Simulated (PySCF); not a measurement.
Compound: CrMe2, C2H6Cr (quintet state).
Cartesian coordinates in Å at the PBE0-D3(BJ)/def2-SVP level; atoms count from 1:
```
atom  x, y, z in Å
Cr1    1.001   -0.528   -0.003
C2     0.022   -0.019    1.701
H3    -0.154    1.070    1.739
H4     0.641   -0.306    2.574
H5    -0.949   -0.538    1.769
C6     0.024   -0.007   -1.705
H7    -0.965   -0.491   -1.758
H8     0.624   -0.336   -2.576
H9    -0.111    1.086   -1.765
```

The species is CrMe2 (`[CH3][Cr][CH3]`) [quintet].

Method used: PySCF, UKS PBE0, IGLO-III on C, def2-TZVP with uncontracted s and p shells and three added tight s functions on Cr, pcH-1 on H, non-relativistic, mean-field spin-orbit, GIAO. Spin–spin part from the singly occupied natural orbitals, spin–orbit part to second order with van Wüllen's prefactor; DFT values of D for metal centres are rough and can miss the sign. Geometry: PBE0-D3(BJ)/def2-SVP; no solvent, vibrations or thermal averaging. No stability test was run, so a lower SCF solution isn't excluded.

Q: Give D and E of this S = 2 state, with their spin–spin and spin–orbit parts.

A: D = -1.104 cm⁻¹ and E = -0.167 cm⁻¹, with E given the sign of D (E/D = 0.15; 0 is axial, 1/3 the rhombic limit). Diagonalised alone, the spin–spin tensor gives D = -0.342, E = -0.068 and the spin–orbit tensor D = -0.762, E = -0.098 cm⁻¹; in size the spin–orbit D is 2.2 times the other. The Mulliken spin populations are largest on Cr1 (+4.43), C2 (-0.26) and C6 (-0.26). No atom but Cr1 exceeds +0.15.

Q: Express D in other units.

A: D = -33.09 GHz = -1185 mT (with g_iso = 1.9951) = -1.588 K = -136.9 μeV.

Q: How are the Ms levels ordered at zero field if E is neglected?

A: E(Ms) = D[Ms² − S(S+1)/3], so Ms = 0 at +2.208, Ms = ±1 at +1.104, Ms = ±2 at -2.208 cm⁻¹; the largest |Ms| lies lowest because D is negative. With E/D = 0.15 the neglect of E is crude here.

Q: In the same approximation, how are the levels filled at 77 K?

A: kT = 53.52 cm⁻¹; counting both members of each ± pair, |Ms| = 0 holds 19.2 %, |Ms| = 1 holds 39.2 %, |Ms| = 2 holds 41.7 %.

Natural occupations around the open shell: 1.957, 1.000, 1.000, 1.000, 1.000, 0.043. ⟨S²⟩ = 6.1101 against the exact 6.0000, so spin contamination is small.

Time: 83 s of wall time (grids of density and orbitals included); peak memory 0.77 GiB. Hardware: one thread, Intel Xeon Platinum 8488C (x86_64) (shared host).
